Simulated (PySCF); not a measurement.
Several orderings of computed values.

All species are isolated and taken at one optimised geometry, non-relativistic unless stated. Electronic properties by PySCF.

The conformers computed, where there is a choice (atom-mapped SMILES and torsion angles):
- `[CH3:1][C:2](=[C:3]=[O:4])[O:5][CH2:6][F:7]`: C1–C2–O5–C6 180°, C2–O5–C6–F7 180°
- `[CH2:1]=[CH:2]/[C:3]([O:4][CH3:5])=[C:6](\[Cl:7])[C:8](=[O:9])[F:10]`: C1–C2–C3–O4 50°, C2–C3–O4–C5 8°, C3–C6–C8–O9 -179°
- `[CH3:1][c:2]1[cH:3][c:4]([SH:5]=[O:6])[s:7][c:8]1[SiH3:9]`: C3–C4–S5–O6 9°
- `[CH3:1][C@@H:2]([CH2:3][C:4]([F:5])([F:6])[F:7])[C@@H:8]1[CH2:9][S:10]1`: C1–C2–C3–C4 -177°, C2–C3–C4–F5 166°, C1–C2–C8–C9 146°
- `[CH3:1][O:2][Si:3]([F:4])([O:5][CH3:6])[C:7](=[O:8])[O-:9]`: C1–O2–Si3–F4 -82°, O2–Si3–O5–C6 -171°, O2–Si3–C7–O8 147°

The conformers of `CC1=NN([SiH3])C[C@@H]1C(F)(F)F`, `C#C[C@@H]1CS[Si@H](OC)S1` and `O=C1CO[C@@H](F)C1` aren't listed.

Task: Rank by HOMO–LUMO gap, lowest first (PBE0/pcSseg-1 at GFN2-xTB geometries).
A. `C#C[C@@H]1CS[Si@H](OC)S1`
B. `Cc1cc([SH]=O)sc1[SiH3]`
C. `CC1=NN([SiH3])C[C@@H]1C(F)(F)F`
D. `C(/C(=C(/C(F)=O)Cl)OC)=C`
E. `CC(=C=O)OCF`
F. `C[C@@H](CC(F)(F)F)[C@@H]1CS1`

Result: E (4.56 eV), D (4.86 eV), B (5.50 eV), C (6.29 eV), A (6.52 eV), F (6.92 eV).

Task: By how much do the two ends of that ranking differ?

Result: By 2.36 eV, between `C[C@@H](CC(F)(F)F)[C@@H]1CS1` and `CC(=C=O)OCF`.

Task: Rank by smallest rotational constant, highest first (GFN2-xTB).
A. `CC1=CC=CS1(=O)=O`
B. `CC1=C([SiH3])SC([SH]=O)=C1`
C. `C=C/C(OC)=C(\Cl)C(=O)F`
D. `CO[Si](F)(OC)C(=O)[O-]`
E. `C1CN[SiH2]N1`

Result: E (2.916 GHz), A (1.461 GHz), D (0.908 GHz), C (0.601 GHz), B (0.456 GHz).

Task: By how much do the two ends of that ranking differ?

Result: By 2.460 GHz, between `C1CN[SiH2]N1` and `Cc1cc([SH]=O)sc1[SiH3]`.

Task: Rank by dipole moment, lowest first (PBE0/pcSseg-1 at GFN2-xTB geometries).
A. `C[C@@H](CC(F)(F)F)[C@@H]1CS1`
B. `C=C/C(OC)=C(\Cl)C(=O)F`
C. `Cc1cc([SH]=O)sc1[SiH3]`
D. `CC(=C=O)OCF`

Result: D (1.31 D), A (1.87 D), C (2.86 D), B (7.07 D).

Task: Give the two extremes of that set in atomic units.

Result: `CC(=C=O)OCF`: 0.51 au; `C=C/C(OC)=C(\Cl)C(=O)F`: 2.78 au.

Task: Rank by HOMO energy, lowest first (PBE0/pcSseg-1 at GFN2-xTB geometries).
A. `O=C1CO[C@@H](F)C1`
B. `Cc1cc([SH]=O)sc1[SiH3]`
C. `[C@@H]1(C#C)CS[Si@@H](S1)OC`
D. `CC1=NN([SiH3])C[C@@H]1C(F)(F)F`
E. `CC(=C=O)OCF`
F. `C[C@@H](CC(F)(F)F)[C@@H]1CS1`

Result: A (-7.67 eV), C (-7.03 eV), B (-6.81 eV), F (-6.63 eV), E (-6.33 eV), D (-6.15 eV).

Run times: 10 timed runs behind this (inputs of 12 to 20 atoms) took 12 to 92 s of wall time each (median 42 s), on one thread of various Arm Neoverse processors (where recorded). Some hosts were shared, so the times are rough.
